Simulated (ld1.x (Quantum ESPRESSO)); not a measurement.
How hard is this Am (Z = 95) TM potential?

```
Element                 : americium (Am)
Generator               : ld1.x (Quantum ESPRESSO) 7.5
Type                    : norm-conserving Troullier–Martins (Kleinman–Bylander form)
Functional              : PBE
Relativity              : fully relativistic
Frozen core             : [Rn] 5f6
Valence charge          : 3
Reference configuration : 6d1 7s2 7p0
Partial waves           : 7p (bound, empty): rc 3.05 bohr; 6d (bound): rc 3.65 bohr; 7s (bound): rc 2.55 bohr
Local potential         : the s channel
Core correction         : none
```

Open shells are filled in proportion to 2j + 1 (rel_dist='average').

The pseudo-atom Hamiltonian at the reference potential is diagonalised in spherical Bessel functions j_l(qr) that vanish at 20 bohr, with q² up to the cutoff. All-electron valence levels (Ry): 7p1/2 -0.1185, 7p3/2 -0.0725, 6d3/2 -0.1805, 6d5/2 -0.1397, 7s -0.3277.

Q: How do the lowest levels (Ry) of each channel move with the cutoff, and are there ghosts?

A:

```
cutoff (Ry)  p1/2 #1  p1/2 #2  p3/2 #1  p3/2 #2  p3/2 #3  d3/2 #1  d5/2 #1  d5/2 #2     s #1     s #2    f #1  Σ f·Δε (mRy)
          8  -0.1147   0.0403  -1.6044  -0.0244   0.0808  -0.1667  -0.1322   0.0518  -0.3192  -0.0019  0.0952          27.0
         10  -0.1173   0.0396  -2.4975  -0.0409   0.0688  -0.1774  -0.1383   0.0514  -0.3245  -0.0029  0.0952           8.6
         12  -0.1182   0.0394  -3.0689  -0.0517   0.0625  -0.1801  -0.1396   0.0513  -0.3257  -0.0032  0.0952           4.3
         15  -0.1183   0.0394  -3.5167  -0.0605   0.0580  -0.1805  -0.1397   0.0513  -0.3257  -0.0032  0.0952           3.9
         18  -0.1184   0.0393  -3.7646  -0.0643   0.0563  -0.1805  -0.1397   0.0513  -0.3266  -0.0033  0.0952           2.1
         21  -0.1185   0.0393  -4.0520  -0.0674   0.0550  -0.1805  -0.1397   0.0513  -0.3272  -0.0034  0.0952           1.1
         25  -0.1185   0.0393  -4.4782  -0.0708   0.0536  -0.1805  -0.1397   0.0513  -0.3273  -0.0034  0.0952           0.8
         30  -0.1185   0.0393  -4.6851  -0.0721   0.0531  -0.1805  -0.1397   0.0513  -0.3273  -0.0034  0.0952           0.7
         35  -0.1185   0.0393  -4.7086  -0.0723   0.0530  -0.1805  -0.1397   0.0513  -0.3275  -0.0034  0.0952           0.3
        400  -0.1185   0.0393  -4.7211  -0.0724   0.0530  -0.1805  -0.1397   0.0513  -0.3277  -0.0034  0.0952           0.0
```

Result: ghost state, extra bound levels that the all-electron valence spectrum of the same l lacks: p3/2 at -64.2 eV (a true bound ghost makes a file unfit for plane-wave use); 10 mRy is reached at 10 Ry and 1 mRy at 25 Ry.

The cutoffs count occupied waves only; the empty 7p level needs 18 Ry at the loose tolerance.

Run time: the calculation behind this took 3.8 s (wall time) on one thread (processor not recorded).
